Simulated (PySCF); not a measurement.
Members of one series of related molecules.

All values: CAM-B3LYP/def2-SVPD (PySCF) at PBE0-D3(BJ)/def2-SVP geometries, gas phase, one conformer each. Core orbitals are frozen in the response; Δα² is half the sum of the squared differences of the principal polarisabilities.

(1) Rank by HOMO–LUMO gap, highest first.
A. `[H]B([H])C#C`
B. `[H]B([H])CC`
C. `[H]B([H])SC`
D. `[H]B([H])OC`
E. `c1cc(ccc1)B`
F. `[H]B([H])N=C=S`

(2) Rank by HOMO energy, highest first.
A. `[H]B([H])C(F)(F)F`
B. `[H]B([H])N=C=S`
C. `[H]B([H])Cl`
D. `BCC`
E. `[H]B([H])F`
F. `BSC`

(3) Rank by mean static polarisability, lowest first.
A. `[H]B([H])N=C=S`
B. `BC[SiH3]`
C. `BC1=CC=CC=C1`
D. `[H]B([H])SC`
E. `[H]B([H])C#C`
F. `BF`

## Answers

(1) D (10.74 eV), B (10.02 eV), C (9.19 eV), A (8.13 eV), E (7.79 eV), F (7.27 eV).

(2) B (-8.78 eV), F (-9.18 eV), C (-10.10 eV), D (-10.25 eV), E (-10.87 eV), A (-11.78 eV).

(3) F (2.52 Å³), E (5.71 Å³), D (7.47 Å³), B (8.38 Å³), A (9.14 Å³), C (12.54 Å³).

All values together:

```tsv
SMILES	formula	μ (D)	HOMO (eV)	LUMO (eV)	α (Å³)	Δα (Å³)	electrons	α per electron (Å³)	ΔSCF removal energy (eV)
[H]B([H])C(F)(F)F	CH2BF3	1.95	-11.78	-1.67	4.50	0.59	40	0.112	–
[H]B([H])Cl	BClH2	0.66	-10.10	-0.75	4.41	1.73	24	0.184	11.50
[H]B([H])C[SiH3]	CH7BSi	0.91	-10.44	-0.33	8.38	1.90	32	0.262	–
[H]B([H])c1ccccc1	C6H7B	1.66	-8.77	-0.98	12.54	8.20	48	0.261	9.48
[H]B([H])CC	C2H7B	0.75	-10.25	-0.23	6.15	1.04	24	0.256	–
[H]B([H])OC	CH5BO	1.68	-10.07	0.67	4.98	1.75	24	0.208	11.32
[H]B([H])F	BFH2	0.81	-10.87	-0.11	2.52	0.59	16	0.157	–
[H]B([H])N=C=S	CH2BNS	0.87	-8.78	-1.51	9.14	10.10	36	0.254	–
[H]B([H])C#C	C2H3B	0.97	-9.43	-1.31	5.71	4.40	20	0.286	–
[H]B([H])SC	CH5BS	1.72	-9.18	0.01	7.47	3.13	32	0.233	–
[H]B([H])C	CH5B	0.69	-10.45	-0.09	4.42	1.05	16	0.276	–
[H]B([H])[SiH3]	BH5Si	0.36	-9.85	-1.31	6.86	1.74	24	0.286	–
```

Conformers: `[H]B([H])C[SiH3]`; `[H]B([H])c1ccccc1`; `[H]B([H])CC`; `[H]B([H])OC`; `[H]B([H])SC`.

A dash marks a removal energy that wasn't run or isn't settled.

Q: How closely does the mean polarisability follow the number of electrons in this set?

A: The correlation coefficient is 0.77; α per electron runs from 0.112 to 0.286 Å³.

Cost: 11 timed runs behind this (TDDFT CAM-B3LYP/def2-SVPD; inputs of 4 to 14 atoms) took 1.4 to 91 s of wall time each (median 5.2 s), on one thread of Intel Xeon 6975P-C (where recorded). Some hosts were shared with other jobs.
